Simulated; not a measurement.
## Abstraction of Cl: C4H9Cl + GaHCl → C4H9 + GaHCl2

Species: C4H9Cl (2-chloro-2-methylpropane) `CC(C)(C)Cl`, singlet; GaHCl `[Cl][GaH]`, doublet; C4H9 (tert-butyl radical) `C[C](C)C`, doublet; GaHCl2 `[Cl][GaH][Cl]`, singlet. A radical takes Cl: the energy is the difference in strength between the C–Cl bond broken and the Ga–Cl bond made.

Shapes, held fixed at every level: PBE0-D4/def2-TZVP. Programs: an electronic-structure code. The zero-point and thermal change to 298 K, harmonic and unscaled (PBE0-D4/def2-TZVP), is -4.4 kJ/mol.

| level | kind | ΔH(298 K) (kJ/mol) | less CCSD(T)/def2-TZVPP |
| --- | --- | --- | --- |
| HF/def2-TZVPP | Hartree–Fock | -118.6 | -38.9 |
| B3LYP-D4/def2-TZVPP | global hybrid | -82.5 | -2.8 |
| PBE0-D4/def2-TZVPP | global hybrid | -84.0 | -4.3 |
| r2SCAN0-D4/def2-TZVPP | global hybrid | -95.9 | -16.2 |
| B2PLYP/def2-TZVPP | double hybrid | -84.9 | -5.2 |
| MP2/def2-SVP | perturbation theory | -80.9 | -1.2 |
| CCSD/def2-TZVPP | coupled cluster or CI | -86.9 | -7.2 |
| CCSD(T)/def2-TZVPP | coupled cluster or CI | -79.7 | 0.0 |

The highest level, CCSD(T)/def2-TZVPP, gives ΔH(298 K) = -79.7 kJ/mol; the levels span -118.6 to -79.7. The column of differences is taken from that level and isn't an error. No measured value is set beside it here. Open shells run unrestricted unless RO is named. Relativity is left out for Ga unless named. Correlated rows may include outer-core shells of Ga, which these sets cover unevenly.

Cost: 28 timed runs behind this (inputs of 3 to 14 atoms) took 1.9 s to 11 min of wall time each (median 5 s), on 2 to 4 threads of Intel Xeon 6975P-C or Intel Xeon Platinum 8488C (where recorded). For example: CCSD(T)/def2-SVP single point (4 runs), 1.9 to 8.5 s each; PBE0-D4/def2-TZVP vibrational analysis (4 runs), 29 s to 2.4 min each. Each time covers all that its run computed. Some hosts were shared, and the program was a development build.
